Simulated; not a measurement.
Consider the ligand exchange at a B–C bond: `COB(Br)C(C)C` + NH₃ → `COB(N)Br` + `CCC`.

Calculated with an electronic-structure code (gas phase, PBE0-D4/def2-TZVP geometries, no zero-point term in ΔE). CCSD(T)/CBS adds triple-zeta CCSD(T) − MP2 to the extrapolated MP2 energy (def2 sets, frozen cores). This one scheme is used for every species. DFT in def2-TZVPP. B3LYP here is the variant with VWN-RPA as its local correlation; programs differ in this. For Br outer-core shells are correlated without core-valence functions, which leaves a few kJ/mol of doubt a bond. Scalar relativity is left out up to krypton. Each species was taken in one conformer, which may not be the lowest.

(1) Is it downhill or uphill in electronic energy at CCSD(T)/CBS, and by how much? (Estimate.)

(2) What do these levels give: PBE-D4, B3LYP-D4, ωB97X-V, ωB97M-V, B3LYP, HF/def2-TZVPP, HF/def2-QZVPP, MP2/def2-QZVPP, SCS-MP2/def2-QZVPP, HF/CBS(def2), MP2/CBS(def2), CCSD/CBS(def2)? (Best estimate.)

Largest T1 diagnostic among the species: 0.010.

Results:

(1) Computed: Downhill: ΔE = -108.9 kJ/mol.

(2) The calculation gave: PBE-D4 -110.9, B3LYP-D4 -117.4, ωB97X-V -114.9, ωB97M-V -114.8, B3LYP -129.0, HF/def2-TZVPP -138.6, HF/def2-QZVPP -138.5, MP2/def2-QZVPP -108.5, SCS-MP2/def2-QZVPP -113.4, HF/CBS(def2) -138.4, MP2/CBS(def2) -108.3, CCSD/CBS(def2) -113.3 kJ/mol.

The D4 term adds +11.7 kJ/mol with B3LYP and +7.2 kJ/mol with PBE0; it sums over pairs of atoms, weighted by their polarisabilities, and B3LYP, whose exchange is more repulsive, gets the larger term. In def2-TZVPP, CCSD(T) changes the Hartree–Fock value by +29.2 kJ/mol (the triples alone add +4.4 kJ/mol) and MP2 changes it by +29.7 kJ/mol.

Wall times of runs on species here (4 to 17 atoms): PBE-D4/def2-TZVPP single point (4 runs), 1.1 to 9 s each on 2 threads, plus one NVIDIA H100 GPU for one of the runs; PBE0-D4/def2-TZVP vibrational analysis (2 runs), 7.5 s to 1.7 min each on 2 threads. The processor was AMD EPYC 7R13 (where recorded). Some hosts and some GPUs were shared, and the program was a development build.
